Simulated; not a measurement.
Reactions of BFH$_{4}$O$_{2}$Si (`OB(O)[SiH2]F`).

Gas-phase electronic energies from the program, PBE0-D4/def2-TZVP geometries. CBS: MP2 limit from def2 TZ/QZ plus the TZ coupled-cluster correction, frozen cores. This one scheme is used for every species. Functionals use def2-TZVPP. B3LYP here is the variant with VWN-RPA as its local correlation; programs differ in this. For Ge, Se outer-core shells are correlated without core-valence functions, which leaves a few kJ/mol of doubt a bond. Scalar relativity is left out up to krypton. One conformer a species, not always the lowest.

```
                                                   reaction  r2SCAN-D4 (kJ/mol)  B3LYP-D4 (kJ/mol)  CCSD/CBS(def2) (kJ/mol)  CCSD(T)/CBS(def2) (kJ/mol)
                 `OB(O)[SiH2]F` + HCl → `F[SiH2]Cl` + `OBO`                -137               -134                     -139                        -137
       `OB(O)[SiH2]F` + `C[SeH]` → `C[Se]B(O)O` + `F[SiH3]`                 -83                -79                      -85                         -86
  `OB(O)[SiH2]F` + `C[SiH2]O` → `C[SiH2]OB(O)O` + `F[SiH3]`                -158               -160                     -164                        -160
      `OB(O)[SiH2]F` + `[SiH3]P` → `F[SiH2]P[SiH3]` + `OBO`                 -59                -56                      -59                         -60
`OB(O)[SiH2]F` + `N[SiH](O)F` → `O[SiH](F)N[SiH2]F` + `OBO`                -104               -105                     -111                        -110
 `OB(O)[SiH2]F` + `[OH][GeH3]` → `F[SiH2][O][GeH3]` + `OBO`                -159               -162                     -168                        -165
`OB(O)[SiH2]F` + `CN[SiH2]F` → `CN([SiH2]F)[SiH2]F` + `OBO`                -101               -102                     -107                        -108
```

Largest T1 diagnostic: 0.013, for `OB(O)[SiH2]F`.

Wall-clock times of runs on species here (2 to 13 atoms): PBE0-D4/def2-TZVPP single point (17 runs), 0.2 to 11 s each on 2 to 4 threads, plus one NVIDIA H100 GPU for 3 of the runs; PBE0-D4/def2-TZVP vibrational analysis (12 runs), 1.5 s to 3.6 min each on 2 to 4 threads. They ran on various AMD EPYC, Arm Neoverse and Intel Xeon processors (where recorded). Some hosts and some GPUs were shared, and the program was a development build.
